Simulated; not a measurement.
Reactions of C$_{5}$H$_{11}$FGeO$_{2}$ (`C=C[CH2][Ge]([F])([O]C)[O]C`).

Gas-phase electronic energies from the program, PBE0-D4/def2-TZVP geometries. CCSD(T)/CBS adds triple-zeta CCSD(T) − MP2 to the extrapolated MP2 energy (def2 sets, frozen cores). This one scheme is used for every species, atoms too. DFT in def2-TZVPP. No spin–orbit coupling; open shells (•) take unrestricted orbitals. Spin–orbit coupling would lower the free atoms: a little for C, F, O; clearly for Ge. For Ge outer-core shells are correlated without core-valence functions, so the limit isn't a true one: a few kJ/mol of doubt a bond, and 10 to 20 or more in all where bonds break to atoms. Scalar relativity is left out up to krypton. Each species was taken in one conformer, which may not be the lowest.

```tsv
reaction	HF/CBS(def2) (kJ/mol)	B2PLYP (kJ/mol)	MP2/CBS(def2) (kJ/mol)	CCSD(T)/CBS(def2) (kJ/mol)
`C=C[CH2][Ge]([F])([O]C)[O]C` + `CC(=O)O` → `C=CCOC(C)=O` + `C[O][GeH]([F])[O]C`	64	77	91	83
`C=C[CH2][Ge]([F])([O]C)[O]C` + H₂ → `C[O][GeH]([F])[O]C` + `C=CC`	-51	-26	-7	-14
`C=C[CH2][Ge]([F])([O]C)[O]C` + CH₄ → `C=C[CH2][Ge]([CH3])([F])[O]C` + CH₃OH	67	59	54	54
`C=C[CH2][Ge]([F])([O]C)[O]C` → 5 C• + F• + Ge• + 11 H• + 2 O•	5797	7879	8127	7974
`C=C[CH2][Ge]([F])([O]C)[O]C` + `CCNCC` → `C=CCN(CC)CC` + `C[O][GeH]([F])[O]C`	66	65	64	64
`C=C[CH2][Ge]([F])([O]C)[O]C` → `C[O][Ge][O]C` + `C=CCF`	190	180	218	201
`C=C[CH2][Ge]([F])([O]C)[O]C` + H–F → `C[O][Ge]([F])([F])[O]C` + `C=CC`	-97	-69	-46	-51
`C=C[CH2][Ge]([F])([O]C)[O]C` + `CCNCC` → `CC[N](CC)[Ge]([F])([O]C)[O]C` + `C=CC`	-12	-16	-23	-23
```

Largest T1 diagnostic: 0.015, for `C[O][Ge][O]C`.

Wall times of runs on species here (2 to 27 atoms): PBE0-D4/def2-TZVPP single point (16 runs), 0.05 to 8.5 s each on 2 to 11 threads, plus one NVIDIA H100 GPU for 7 of the runs; PBE0-D4/def2-TZVP vibrational analysis (10 runs), 0.15 s to 4 min each on 2 to 4 threads, plus one NVIDIA H100 GPU for one of the runs. They ran on AMD EPYC 7R13 or Arm Neoverse V2 (where recorded). Some hosts and some GPUs were shared, and the program was a development build.
